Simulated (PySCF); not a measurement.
An unknown shows these calculated signals:

1H NMR (400 MHz, computed): δ 5.18 (s, 3H), 4.90 (d, 2H), 1.16 (m, 1H), 1.09 (m, 6H).

13C{1H} NMR (computed): δ 19.9 (CH), 18.3 (CH3).

PySCF calculation with geometry from GFN2-xTB and PBE0/pcSseg-1 with gauge-including orbitals; relativity neglected, one conformer, no solvent, equivalent nuclei averaged.

Shifts are taken against calculated references (same method and geometry level): 1H (σ = 31.72 ppm), 13C (σ = 186.93 ppm) against TMS.

**Question.** Which of these does the molecule contain: a non-aromatic C=C double bond, a (CH3)2CH unit, a Si–H bond, a carboxylic acid, a CF3 group?

**Answer.** 
- A non-aromatic C=C double bond: no.
- A (CH3)2CH unit: yes (δC 18.3, 19.9; δH 1.09 (m), 1.16 (m)).
- A Si–H bond: yes (δH 4.90 (d)).
- A carboxylic acid: no.
- A CF3 group: no.

The data belong to SMILES CC(C)[SiH2]O[SiH3], C$_{3}$H$_{12}$OSi$_{2}$; they needn't prove each group on their own.

Carbon signals by region: 2 below 50 ppm.

Shifts are as computed. Against solution values, carbons near 30 ppm lie about +3 ppm off and those near 130 ppm about +5 ppm. Of 1211 compounds with measured shifts, 218 miss one by over three times the rms of a fit or turn the order of signals round; such compounds aren't used in these exercises. Multiplicities follow the n + 1 count of equivalent neighbours, as no J values were calculated; m marks all less simple cases, F and P coupling included.

Run time: the PBE0/pcSseg-1 NMR shielding run behind this (18 atoms in its input) took 44 s of wall time on one thread of Arm Neoverse N1, with a peak memory of 0.81 GiB. The host was shared, so the time is rough.
